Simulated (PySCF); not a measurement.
# Radial density of Rf⁵⁹⁺ (rutherfordium, charge +59)

UHF, [Kr] 4d9, 2D determinant. All numbers are calculated (PySCF 2.14, no relativity, point nucleus, in an even-tempered Gaussian basis (17 s from 8.9 bohr⁻², ratio 2.5; 11 p from 12 bohr⁻², ratio 2.5; 8 d from 12 bohr⁻², ratio 2.5; 4 f from 55 bohr⁻², ratio 2.7; 3 g from 83 bohr⁻², ratio 2.7)).

```csv
r (bohr),4πr²ρ (e/bohr),4πr²(ρα − ρβ)
0.000282,0.7657,0.0000
0.000473,2.081,0.0000
0.000796,5.507,0.0000
0.00134,13.92,0.0000
0.00225,32.57,0.0000
0.00379,67.05,0.0000
0.00637,111.8,0.0000
0.0107,135.9,0.0016
0.0180,127.1,0.0227
0.0303,164.6,0.2203
0.0510,194.0,1.1826
0.0858,175.8,1.9530
0.144,135.1,-0.0026
0.243,91.03,4.8413
0.408,24.86,1.2258
0.687,0.1578,0.0088
```

A non-relativistic calculation at this Z misses sizeable relativistic shifts. Spin-orbit coupling, absent here, splits the open shell strongly.

(1) Where is the radial spin density 4πr²(ρα − ρβ) most negative, and why is it negative at all?

Answers

(1) Around r = 0.144 bohr, down to -0.0026 e/bohr: exchange with the open shell polarises the paired shells in an unrestricted calculation.
